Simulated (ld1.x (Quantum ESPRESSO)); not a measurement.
# PBE PAW dataset for vanadium, fully relativistic all-electron reference.

| Property | Result |
| --- | --- |
| Element | vanadium (V) |
| Generator | ld1.x (Quantum ESPRESSO) 7.5 |
| Type | PAW |
| Functional | PBE |
| Relativity | fully relativistic |
| Frozen core | [Ar] |
| Valence charge | 5 |
| Reference configuration | 3d3 4s2 4p0 |
| Partial waves | 4s (bound): rcut 2.05, rcutus 2.45 bohr; 4s channel at 0.5 Ry: rcut 2.05, rcutus 2.45 bohr; 4p (bound, empty): rcut 2.65, rcutus 3.25 bohr; 4p channel at 1.05 Ry: rcut 2.65, rcutus 3.25 bohr; 3d (bound): rcut 2.15, rcutus 2.65 bohr; 3d channel at 0.65 Ry: rcut 2.15, rcutus 2.65 bohr |
| Local potential | all-electron potential smoothed inside 2.95 bohr (lloc = -2) |
| Core correction | Bessel-smoothed model core inside 2.40 bohr |
| Augmentation charge | GAUSS, radius 2.15 bohr |

Open shells are filled in proportion to 2j + 1 (rel_dist='average').

All-electron outer shells of the reference configuration (PBE, scalar-relativistic, ld1.x):

```json
{"shell": "3s", "level (eV)": "-70.24", "outermost node (bohr)": "0.38", "outermost maximum (bohr)": "0.82"}
{"shell": "3p", "level (eV)": "-44.04", "outermost node (bohr)": "0.35", "outermost maximum (bohr)": "0.84"}
{"shell": "3d", "level (eV)": "-5.16", "outermost node (bohr)": "–", "outermost maximum (bohr)": "0.90"}
{"shell": "4s", "level (eV)": "-4.70", "outermost node (bohr)": "1.17", "outermost maximum (bohr)": "2.76"}
{"shell": "4p", "level (eV)": "-1.44", "outermost node (bohr)": "1.30", "outermost maximum (bohr)": "3.63"}
```

Q: Does the generator finish with these settings?

A: No. ld1.x (Quantum ESPRESSO) 7.5 stopped with "run_pseudo: Errors in PS-KS equation": the pseudo-atom solver did not find the valence states with the expected number of nodes, which is the usual sign of a ghost state. Before that it printed "Warning: n=1, l=0 expected 0 nodes, found 1".

The calculation behind this lasted 0.74 s of wall time on one thread (processor not recorded).
